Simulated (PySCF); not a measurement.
# Spin states and ions at one geometry of [Ra(BH4)]+

PySCF 2.14.0, RKS BP86, Ra CRENBL with ECP78, B def2-SVP, H def2-SVP; non-relativistic Hamiltonian with scalar-relativistic core potentials where named; density fitting; no spin-orbit coupling; singlets restricted, open shells unrestricted. The geometry is relaxed for charge +1, singlet, vacuum:

```xyz
6

Ra    0.0000    0.0000   -0.0747
B     0.0000    0.0000    2.6576
H     0.0000    0.0000    3.8694
H     1.1742    0.0000    2.1786
H    -0.5871    1.0168    2.1786
H    -0.5870   -1.0169    2.1786
```

Energies count from the relaxed state; an electron taken off or put on is at rest in vacuum. Charges and spins are Mulliken's.

**Question.** Order these states by energy, lowest first.
A. charge 0, doublet, vacuum
B. charge +1, singlet, vacuum
C. charge +1, triplet, vacuum
D. charge +2, doublet, vacuum

**Answer.** A (-5.13 eV), B (0.00 eV), C (5.35 eV), D (14.71 eV).

**Question.** How do charge and spin on the first atom follow?

**Answer.** 
| state | spin squared | charge on Ra1 (e) | spin on Ra1 (e) | dipole about the centre of mass (D) |
| --- | --- | --- | --- | --- |
| charge +1, singlet, vacuum | 0.00 | 1.43 | 0.00 | 6.63 |
| charge +1, triplet, vacuum | 2.00 | 0.83 | 1.00 | 1.97 |
| charge +2, doublet, vacuum | 0.75 | 1.73 | 0.05 | 3.59 |
| charge 0, doublet, vacuum | 0.75 | 0.54 | 0.98 | 4.69 |

With an electron taken off (doublet) the charges change, summed by element, by Ra +0.29 e, B +0.07 e, H +0.63 e. The vertical ionisation energy is 14.71 eV, against −ε(HOMO) = 10.91 eV of the relaxed state. The level lies 3.8 eV too high, as is usual for semilocal functionals and global hybrids, which keep a self-interaction error.

With an electron put on (doublet) the charges change, summed by element, by Ra -0.89 e, B -0.01 e, H -0.10 e. The vertical electron affinity is 5.13 eV, against −ε(LUMO) = 6.80 eV of the relaxed state.

Open shells may have lower solutions than those found. Hard to converge, so the more doubtful: charge +2, doublet, vacuum.

No frequency check is given that shows the relaxed geometry to be a minimum.

Cost: 5 timed runs behind this (inputs of 6 atoms) needed 1.1 to 16 s of wall time each (median 9.8 s), on 2 threads of Arm Neoverse V1. The hosts were shared with other jobs, which can slow a run.
